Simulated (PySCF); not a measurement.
Species: C4H7N3S.
Atom-mapped SMILES: `[CH3:1][N:2]([CH3:3])[c:4]1[cH:5][n:6][n:7][s:8]1` (hydrogens: H9, H10, H11 on C1; H12, H13, H14 on C3; H15 on C5)

Level of theory: PBE0-D3(BJ)/def2-SVP geometry optimisation, gas phase (PySCF 2.14.0).

(1) Give the optimised bond lengths and angles.

Answers

(1) 
| bond | length (Å) |
| --- | --- |
| C1–N2, N2–C3 | 1.442 |
| N2–C4 | 1.356 |
| C4–C5 | 1.395 |
| C5–N6 | 1.351 |
| N6–N7 | 1.257 |
| N7–S8 | 1.760 |
| C4–S8 | 1.720 |
| C1–H9 and 4 like bonds | 1.101 |
| C3–H13 | 1.107 |
| C5–H15 | 1.088 |

Bonds in one row agree within 0.01 Å and their mean is given. A selection of angles:
| angle | degrees |
| --- | --- |
| N2–C1–H9 | 112.6 |
| N2–C1–H10 | 109.2 |
| H9–C1–H10 | 108.5 |
| H9–C1–H11 | 108.2 |
| C1–N2–C3 | 119.0 |
| C1–N2–C4 | 118.2 |
| C3–N2–C4 | 119.7 |
| N2–C4–C5 | 128.3 |
| N2–C4–S8 | 124.3 |
| C5–C4–S8 | 107.5 |
| C4–C5–N6 | 113.7 |
| C4–C5–H15 | 126.5 |
| N6–C5–H15 | 119.8 |
| C5–N6–N7 | 117.3 |
| N6–N7–S8 | 110.0 |
| C4–S8–N7 | 91.5 |

Dihedral angles: C1–N2–C4–C5 -9° (synperiplanar). The mirror-image conformer, all signs reversed, is as good.

The 5-membered ring C4–C5–N6–N7–S8 has internal angles of 91.5° to 117.3° (sum 540°, against 540° for a flat polygon); it is planar, 0.01 Å rms from its mean plane, widest ring torsion 1°. The 4 C–N bonds span 1.351 Å (C5–N6, aromatic) to 1.442 Å (C1–N2, drawn single), a spread of 0.091 Å. Of the pairs four or more bonds apart, S8···H14 is among the closest relative to their van der Waals radii: 2.68 Å, 89 % of the sum of Bondi's values. N2 (aniline-type nitrogen) is almost planar (angles 119.7°, 119.0° and 118.2°, sum 356.9°, 0.14 Å off the plane of its three neighbours).

Point group: C1 (no symmetry element, even within 0.4 Å). No frequency check.

Run time: the PBE0-D3(BJ)/def2-SVP geometry optimisation behind this (15 atoms in its input) took 2.4 min of wall time on one thread of Intel Xeon Platinum 8259CL, with a peak memory of 0.62 GiB. The host was shared with other jobs, which can slow a run.
